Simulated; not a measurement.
`[BH2][GeH2][O][SiH2]F` + `C[SiH2]N[SiH3]` → `BN([SiH3])[SiH2]C` + `F[SiH2][O][GeH3]`  (cleavage of the B–Ge bond)

Program: an electronic-structure code. Geometries: PBE0-D4/def2-TZVP. ΔE: electronic, gas phase. CBS: MP2 limit from def2 TZ/QZ plus the TZ coupled-cluster correction, frozen cores. DFT in def2-TZVPP. For Ge outer-core shells are correlated without core-valence functions, which leaves a few kJ/mol of doubt a bond. Scalar relativity is left out up to krypton. One conformer a species, not always the lowest.

Question: Is it downhill or uphill in electronic energy at CCSD(T)/CBS, and by how much? (Best estimate.)

Answer: The calculation gave: Downhill: ΔE = -141.7 kJ/mol.

Question: What do these levels give: r2SCAN-D4, PBE0-D4, ωB97M-V, r2SCAN, SCS-MP2/def2-QZVPP, HF/CBS(def2)? (An estimate is asked.)

Answer: Computed: r2SCAN-D4 -143.8, PBE0-D4 -142.1, ωB97M-V -147.3, r2SCAN -142.8, SCS-MP2/def2-QZVPP -146.1, HF/CBS(def2) -135.9 kJ/mol.

Largest T1 diagnostic among the species: 0.012.

In def2-TZVPP, CCSD(T) changes the Hartree–Fock value by −10.4 kJ/mol (the triples alone add −3.6 kJ/mol) and MP2 changes it by −16.0 kJ/mol. The D4 term adds −6.8 kJ/mol with B3LYP and −3.7 kJ/mol with PBE0; it sums over pairs of atoms, weighted by their polarisabilities, and B3LYP, whose exchange is more repulsive, gets the larger term.

B3LYP here is the variant with VWN-RPA as its local correlation; programs differ in this.

Wall-clock times of runs on species here (9 to 15 atoms): PBE0-D4/def2-TZVPP single point (4 runs), 2 to 6.5 s each on 2 to 4 threads, plus one NVIDIA H100 GPU for one of the runs; PBE0-D4/def2-TZVP vibrational analysis (3 runs), 90 s to 1.8 min each on 2 to 4 threads, plus one NVIDIA H100 GPU for one of the runs. They ran on various AMD EPYC, Arm Neoverse and Intel Xeon processors. The hosts and some GPUs were shared, and the program was a development build.
